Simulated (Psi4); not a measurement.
Nuclear repulsion and electron count by hand

System: CHF2 (SMILES F[CH-]F), charge -1, singlet, at a GFN2-xTB geometry (a gas-phase anion, which may not be bound at this level). Level: SVWN/STO-3G (Psi4). Sums are taken with unrounded values, so a last digit can differ.

Coordinates (Å):

```
atom         x         y         z
----  --------  --------  --------
C1    -0.12205  -0.00422   0.64509
F2    -0.02348   1.13290  -0.27210
F3     0.00314  -1.13075  -0.28188
H4     0.91533   0.00595   1.11524
```

Task: Work out the nuclear repulsion energy and the numbers of alpha and beta electrons.

Result: In atomic units each pair adds Z_i Z_j / r_ij, with r in bohr (1 bohr = 0.529177 Å).
| pair | r (Å) | r (bohr) | Z_i Z_j | term (Eh) |
|---|---|---|---|---|
| C1-F2 | 1.4642 | 2.7670 | 54 | 19.5156 |
| C1-F3 | 1.4642 | 2.7670 | 54 | 19.5156 |
| C1-H4 | 1.1390 | 2.1524 | 6 | 2.7876 |
| F2-F3 | 2.2638 | 4.2780 | 81 | 18.9341 |
| F2-H4 | 2.0189 | 3.8152 | 9 | 2.3590 |
| F3-H4 | 2.0189 | 3.8152 | 9 | 2.3590 |
The sum is 65.4709 Eh; Psi4 gives 65.4709 Eh. The atomic numbers add up to 25, so at charge -1 there are 26 electrons; multiplicity 1 means 0 unpaired, so 13 alpha and 13 beta.
